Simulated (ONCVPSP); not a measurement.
PBE ONCV dataset for tin (Sn), fully relativistic all-electron reference.

| Item | Value |
| --- | --- |
| Element | Sn (Z = 50) |
| Generator | ONCVPSP 4.0.1 |
| Type | optimised norm-conserving Vanderbilt (ONCV) |
| Functional | PBE |
| Relativity | fully relativistic |
| Frozen core | [Kr] 4d10 |
| Valence charge | 4 |
| Reference configuration | 5s2 5p1.5 (charge +0.5) |
| Partial waves | 5s: rc 2.00 bohr, ncon 4, nbas 8, qcut 3.4 1/bohr, local; 5p: rc 2.50 bohr, ncon 4, nbas 9, qcut 3.7 1/bohr, 1 projector; d scattering state at 0.06 Ha: rc 2.00 bohr, ncon 5, nbas 8, qcut 5.3 1/bohr, 1 projector |
| Local potential | the s channel |
| Core correction | Teter function, fcfact 2, rcfact 1.6 |

Open shells are filled in proportion to 2j + 1.

All-electron outer shells of the reference configuration (PBE, scalar-relativistic, ld1.x):

```
shell  level (eV)  outermost node (bohr)  outermost maximum (bohr)
   4p      -93.48                   0.41                      0.79
   4d      -29.61                   0.39                      0.88
   5s      -14.02                   0.98                      1.99
   5p       -6.83                   1.09                      2.49
```

(1) Does this generation succeed?

## Answers

(1) No. ONCVPSP 4.0.1 stopped with "optimize: ERROR ps0norm > uunorm, code will stop": the continuity conditions at rc already need more norm inside rc than the all-electron wave has, so norm conservation cannot be met. It happened in the d channel.

The ONCVPSP run behind this lasted 1.8 s of wall time on one thread (processor not recorded).
